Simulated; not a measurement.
The numbers below are computed, except where a source is named.
All-electron atom: the thorium ion Th2+ in [Xe] 4f14 5d10 5f1 6s1.75 6p6 6d1.25 (fractional occupations, a model configuration).

Code: a radial shooting solver on a logarithmic mesh with Libxc functionals. Model: scalar-relativistic Kohn-Sham, BLYP, spin-polarised, spherical densities, point nucleus; open shells are filled with parallel spins first (spin-orbit coupling, left out, can overturn this in heavy ions).

Energy parts (eV):
| part | energy |
|---|---|
| total | -719681.48 |
| kinetic | 839938.66 |
| electron-nucleus | -1815073.54 |
| Hartree | 267821.15 |
| exchange-correlation | -12367.75 |

Orbitals (lengths in bohr, moments of r in powers of bohr; <r^-3> diverges for s and p1/2; r(max) is where P^2 peaks):
| orbital | occ. | eigenvalue (eV) | r(max) | <r^-3> |
|---|---|---|---|---|
| 1s up | 1 | -110083.1 | 0.008436 | - |
| 1s down | 1 | -110083.1 | 0.008436 | - |
| 2s up | 1 | -20420.71 | 0.04991 | - |
| 2s down | 1 | -20420.68 | 0.04991 | - |
| 2p up | 3 | -17081.70 | 0.04243 | 43330 |
| 2p down | 3 | -17081.68 | 0.04243 | 43330 |
| 3s up | 1 | -5124.585 | 0.1411 | - |
| 3s down | 1 | -5124.500 | 0.1411 | - |
| 3p up | 3 | -4192.878 | 0.1434 | 10420 |
| 3p down | 3 | -4192.790 | 0.1434 | 10420 |
| 3d up | 5 | -3359.559 | 0.1171 | 1180 |
| 3d down | 5 | -3359.481 | 0.1171 | 1180 |
| 4s up | 1 | -1295.053 | 0.3147 | - |
| 4s down | 1 | -1294.974 | 0.3148 | - |
| 4p up | 3 | -990.6113 | 0.3356 | 2705 |
| 4p down | 3 | -990.5398 | 0.3356 | 2705 |
| 4d up | 5 | -675.6901 | 0.3390 | 277.6 |
| 4d down | 5 | -675.6110 | 0.3390 | 277.6 |
| 4f up | 7 | -338.4696 | 0.2962 | 61.15 |
| 4f down | 7 | -338.3638 | 0.2962 | 61.15 |
| 5s up | 1 | -292.5687 | 0.6594 | - |
| 5s down | 1 | -292.2380 | 0.6593 | - |
| 5p up | 3 | -199.9297 | 0.7328 | 617.9 |
| 5p down | 3 | -199.5048 | 0.7326 | 619.1 |
| 5d up | 5 | -100.5537 | 0.8355 | 50.57 |
| 5d down | 5 | -99.9867 | 0.8348 | 50.76 |
| 6s up | 1 | -56.9589 | 1.418 | - |
| 6s down | 0.75 | -55.9820 | 1.416 | - |
| 6p up | 3 | -34.7966 | 1.691 | 100.3 |
| 6p down | 3 | -33.7509 | 1.689 | 100.5 |
| 7s up | 0 | -14.8360 | 3.307 | - |
| 5f up | 1 | -14.6225 | 1.170 | 4.122 |
| 6d up | 1.25 | -14.3658 | 2.395 | 4.629 |
| 7s down | 0 | -14.2590 | 3.358 | - |
| 5f down | 0 | -13.7279 | 1.164 | 4.173 |
| 6d down | 0 | -13.4983 | 2.415 | 4.398 |
| 7p up | 0 | -10.1345 | 4.163 | 16.82 |

The highest occupied level is 6d up at -14.366 eV. The configuration is held as typed, so some empty levels lie below it. Spin moment in Bohr magnetons: 2.5.

Run time: the run behind this took 0.31 s of wall time on one thread (processor not recorded).
